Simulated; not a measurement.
Two isomers of CH6NPSi: A = `PN1C[SiH2]1`, B = `P[SiH]1CN1`.

Computed with an electronic-structure code on PBE0-D4/def2-TZVP structures; ΔE is electronic, products minus reactants. CBS: MP2 limit from def2 TZ/QZ plus the TZ coupled-cluster correction, frozen cores. Functionals use def2-TZVPP. B3LYP here is the variant with VWN-RPA as its local correlation; programs differ in this. Each species was taken in one conformer, which may not be the lowest.

A:

```xyz
10

P     1.712   -0.516    0.869
N     0.394    0.317    0.224
C    -1.044   -0.042    0.181
Si   -0.301    0.876   -1.227
H     1.324   -1.874    0.630
H     1.300   -0.587    2.232
H    -1.661    0.439    0.939
H    -1.260   -1.105    0.061
H    -0.436    2.337   -1.417
H    -0.028    0.155   -2.492
```

B:

Z-matrix (Å, degrees):
```
Si
C 1 1.830
N 1 1.724 2 49.7
P 1 2.235 2 125.1 3 102.3
H 1 1.484 2 117.0 3 -107.2
H 2 1.090 1 117.6 3 107.6
H 2 1.087 1 123.8 3 -101.2
H 3 1.009 1 125.3 2 -107.8
H 4 1.419 1 92.1 2 -43.5
H 4 1.422 1 93.1 2 -137.4
```

(1) Which isomer does CCSD(T)/CBS put lower? Give the gap. (Estimate.)

(2) Give E(B) − E(A) in kJ/mol with BLYP-D4, B3LYP, MP2/def2-TZVPP, PBE0-D4, r2SCAN-D4, CCSD(T)/def2-TZVPP, CCSD/def2-TZVPP. (Best estimate.)

(3) Does the order hold for the free energy at 298.15 K (harmonic terms from PBE0-D4)? (Best estimate.)

Largest T1 diagnostic: 0.014.

Results:

(1) The calculation gave: B, by 30.0 kJ/mol.

(2) The program gave: BLYP-D4 -25.5, B3LYP -26.2, MP2/def2-TZVPP -25.9, PBE0-D4 -36.6, r2SCAN-D4 -36.5, CCSD(T)/def2-TZVPP -29.4, CCSD/def2-TZVPP -26.5. None reverses the order clearly.

(3) Computed: Yes: G(B) − G(A) = -25.9 kJ/mol, for one conformer each.

From PBE to PBE0 (25 % exact exchange), in def2-TZVPP and without D4, E(B) − E(A) moves by +3.8 kJ/mol. At CCSD(T), def2-SVP lies +4.8 kJ/mol from the extrapolated value and def2-TZVPP +0.6 kJ/mol.

Wall times of runs on species here (10 atoms): BLYP-D4/def2-TZVPP single point (2 runs), 2.9 to 3 s each; CCSD(T)/def2-SVP single point (2 runs), 3.7 to 4 s each; PBE0-D4/def2-TZVPP single point (2 runs), 4.2 to 4.3 s each; PBE0-D4/def2-TZVP relaxation (2 runs), 45 s each; CCSD(T)/def2-TZVPP single point (2 runs), 1.9 to 2 min each; PBE0-D4/def2-TZVP vibrational analysis (2 runs), 3.1 to 3.3 min each. They ran on 2 threads of Arm Neoverse V1. The hosts were shared, and the program was a development build.
